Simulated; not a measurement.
Input (BHLYP/def2-TZVPD):

Input:
```yaml
crystal:
  periodic: [false, false, false]
  atoms:
    - {symbol: Mg, position_ang: [-0.00000000, -0.00000000, -0.75868323]}
    - {symbol: F, position_ang: [0.00000000, 0.00000000, 1.01157765]}
basis:
  gaussian:
    orbitals: def2-TZVPD
hamiltonian:
  xc: {name: BHLYP}
total_charge: 1
```

Output:

```
WARN dft: RAYON_NUM_THREADS=1 ignored (pool sized by the plan → 1); use --threads N
Functional definition: BHLYP
integrals: 0.01 GiB planned
545 factors; their error is unknown
mean field: 0.16 GiB planned
mean field evaluation 1: about -8138.6991 eV, gradient 1.1e2 eV
mean field evaluation 2: about -7943.0057 eV, gradient 2.6e2 eV
mean field evaluation 4: about -8154.3994 eV, gradient 2.3e0 eV
mean field evaluation 8: about -8154.5209 eV, gradient 1.7e-1 eV
mean field evaluation 16: about -8154.5210 eV, gradient 1.8e-5 eV
mean field -8154.52096697 eV, -299.6731182032 hartree, gradient 1.8e-5 eV, S^2 0.000000; 0 other end points of the search recorded, 0 dependent functions left out
reference -8154.52110133 eV, -299.6731231411 hartree; 10, 10 occupied and 65, 65 virtual orbitals, 545 factors
Total energy: -8154.52110133 eV, -299.6731231411 hartree
```
